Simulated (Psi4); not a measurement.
Input for Psi4:
```
memory 2 GB

molecule {
0 2
  Cl   -1.65128839   -0.35943612   -0.15557917
  Si   -0.00792459    0.68031058    0.39809754
  Cl    1.65928928   -0.31834917   -0.15989197
  H    -0.02507086    1.99800184   -0.21035615
}

set basis aug-cc-pvtz
set reference uks

energy('r2scan')
print_variables()
```

### Question
What does this run give for the nuclear repulsion energy, dipole moment, total energy, <S^2>?

### Answer

The nuclear repulsion energy is 182.1537 Eh. The dipole moment is 0.91 D and the total energy comes out as -1210.5117 Eh. The <S^2> is 0.753.

These values belong to the state on which the SCF converged, which isn't shown to be the lowest.
